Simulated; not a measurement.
Question: The table gives one normalised radial function P(r) = r R(r) of Md+ in [Rn] 5f13 7s1 (r in bohr). Calculated with a radial shooting solver on a logarithmic mesh with Libxc functionals: scalar-relativistic Kohn-Sham, LDA (Slater exchange, Perdew-Wang correlation), spin-polarised, spherical densities, finite nucleus; open shells are filled with parallel spins first (spin-orbit coupling, left out, can overturn this in heavy ions); Fermi nuclear charge, rms radius 5.89 fm (estimated from 0.836 A^(1/3) + 0.57 fm).

| r | P |
|---|---|
| 0.001096 | 0.0307 |
| 0.001771 | 0.0387 |
| 0.002839 | 0.0455 |
| 0.004588 | 0.0473 |
| 0.007415 | 0.0368 |
| 0.01189 | 0.0070 |
| 0.01921 | -0.0404 |
| 0.0308 | -0.0697 |
| 0.04977 | -0.0190 |
| 0.0798 | 0.0858 |
| 0.129 | 0.0326 |
| 0.2084 | -0.1327 |
| 0.3341 | 0.0648 |
| 0.54 | 0.1301 |
| 0.8657 | -0.2637 |
| 1.399 | -0.0619 |
| 2.243 | 0.5086 |
| 3.625 | 0.5709 |
| 5.858 | 0.2019 |
| 9.391 | 0.0182 |

Which n and l does it have? It may be an empty orbital.

Answer: n = 7, l = 0: the number of nodes gives n - l - 1 = 6, the rise at small r (about r^(l+1), flatter next to the nucleus through relativity) gives l, and the extent must fit the shell. The curve is that of 7s up; the table hardly tells the two spins apart. 7s up: eigenvalue -10.288 eV, 6 radial nodes at r = 0.0129, 0.0542, 0.140, 0.304, 0.633, 1.47 bohr, <r> = 3.40 bohr, 90 % of the charge inside 4.92 bohr.

The run behind this took 0.33 s of wall time on one thread (processor not recorded).
